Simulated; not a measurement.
Task: Charge is removed step by step from the 5p down level of Tm3+, starting from [Kr] 4d10 4f12 5s2 5p(up 3, down 3). Method: non-relativistic Kohn-Sham, PBE, spin-polarised, spherical densities, point nucleus; open shells are filled with parallel spins first (spin-orbit coupling, left out, can overturn this in heavy ions); relativity is left out, which matters for an element this heavy; computed with a radial shooting solver on a logarithmic mesh with Libxc functionals. At the starting occupation the eigenvalue is -54.111 eV. Estimate the energy to remove one whole electron from this level, the eigenvalue at the end, and how far E(n) bends from a straight line.

Result: Delta-SCF 61.066 eV; final eigenvalue -68.100 eV; the deviation from the straight line is -1.749 eV at 0.5 electron removed, the largest on the grid computed. Slater's transition state (half an electron removed) gives 61.046 eV. Integrating minus the eigenvalue over the occupation (Janak's theorem) gives 61.066 eV. The mean slope of the eigenvalue, de/dn, is 14.0 eV per electron.

Timing: 11 timed runs behind this needed 0.26 to 0.35 s of wall time each (median 0.28 s), on one thread (processor not recorded).
